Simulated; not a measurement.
Be(CN)2 (BeC2N2). Total charge 0; triplet. Geometry B3LYP-D4/def2-TZVP, that of the neutral singlet.

Cartesian coordinates in Å:
```
Be -0.007 -0.004 -0.002
C 0.840 -1.365 -0.363
N 1.440 -2.317 -0.620
C -0.845 1.362 0.364
N -1.428 2.324 0.621
```

At PBE-D4/def2-TZVP the gap within one spin of the charge 0 triplet nearly closes, so an electron or hole may be smeared out by delocalisation error. At PBE0-D4/def2-TZVP a singlet of charge 0 lies 5.33 eV below the triplet at the same geometry.

Problem. Estimate the α-spin orbital energies around the gap (eV) with PBE-D4/def2-TZVP, r2SCAN-D4/def2-TZVP, PBE0-D4/def2-TZVP.

Solution. 
| orbital | PBE-D4/def2-TZVP | r2SCAN-D4/def2-TZVP | PBE0-D4/def2-TZVP |
| --- | --- | --- | --- |
| HOMO−5 | -10.50 | -10.93 | -12.68 |
| HOMO−4 | -10.05 | -10.86 | -12.57 |
| HOMO−3 | -9.91 | -9.85 | -10.26 |
| HOMO−2 | -9.82 | -9.51 | -10.01 |
| HOMO−1 | -9.69 | -9.50 | -9.93 |
| HOMO | -4.26 | -4.65 | -5.72 |
| LUMO | -3.64 | -3.49 | -2.93 |
| LUMO+1 | -1.87 | -1.75 | -0.90 |
| LUMO+2 | -1.37 | -1.04 | -0.25 |
| LUMO+3 | -0.75 | -0.29 | -0.05 |
| LUMO+4 | 1.17 | 1.79 | 1.84 |
| LUMO+5 | 1.27 | 1.86 | 2.35 |
| β HOMO | -9.37 | -9.12 | -9.84 |
| β LUMO | -9.22 | -8.91 | -7.84 |

Wall times with 5 atoms in the input: r2SCAN-D4/def2-TZVP single point, 15 s; PBE-D4/def2-TZVP single point, 20 s; PBE0-D4/def2-TZVP single point, 25 s. They ran on 4 threads of Arm Neoverse V1. This isn't a like-for-like benchmark. The hosts were shared with other jobs. The program was a development build.
